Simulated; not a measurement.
A made-up structure of C₂H₄OSi, singlet:

```
8
angstrom
C -0.0542 1.4655 -0.3423
Si -1.1717 -0.0507 0.0143
C -0.1200 -1.3692 0.1543
O 0.3256 -2.5667 0.2373
H 0.7184 1.2448 -1.0770
H 0.4159 1.8030 0.5829
H -0.6820 2.2741 -0.7187
H 0.4895 -0.5463 0.4282
```

It is relaxed with PBE-D4/def2-SVP and then PBE0-D4/def2-TZVP. Atoms count as bonded within 1.22 times the sum of their covalent radii (H–H: 0.88 Å). The end point is not checked to be a true minimum.

Problem. Does its bonding change? (A judgement: the text doesn't fix the answer.)

Solution. The calculation gives: Yes. Formed: Si2–H8; broken: C3–H8.

Where it ends: The first stage lowers the energy by 2.40 eV in 25 steps. It ends as C₂H₄OSi (C[SiH]=C=O):
```csv
atom,x (Å),y (Å),z (Å)
C1,0.0231,1.3989,-0.3458
Si2,-0.6582,-0.0095,0.7555
C3,-0.1696,-1.4700,-0.2912
O4,-0.1284,-2.4373,-0.8887
H5,1.0936,1.3468,-0.5398
H6,-0.1872,2.3363,0.1760
H7,-0.5158,1.4355,-1.2948
H8,0.4640,-0.3462,1.7077
```

For scale, one of the runs: PBE0-D4/def2-TZVP relaxation, 154 basis functions, launched by `dft run in.yaml --threads 2 --pin off --events-out ev --progress --plain --max-ram 4352MiB`. Hardware: 2 CPU threads of an Arm Neoverse N1, shared host. Wall time about 39 s.
